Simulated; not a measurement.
Family: Lindqvist polyoxometalates. Isolated molecules, 0 K electronic values unless said otherwise. Each species was relaxed from one start; no search for lower structures was made at this level. Multiplicities of some members were assumed. In the def2 sets, heavy atoms carry core potentials.

The numbers are results of B3LYP-D3(BJ)/def2-SVP // PBE-D3(BJ)/def2-SVP, not measurements. B3LYP has the VWN-RPA correlation part, as in Gaussian.

```
species            HOMO (eV)
-----------------  ---------
[W6O19]2-                [?]
[ReW5O19]-             -6.14
[(CH3O)NbW5O18]2-      -1.99
[(CH3O)TaW5O18]2-      -1.97
```

What belongs in the gaps?


- [W6O19]2-, HOMO (eV): -2.32
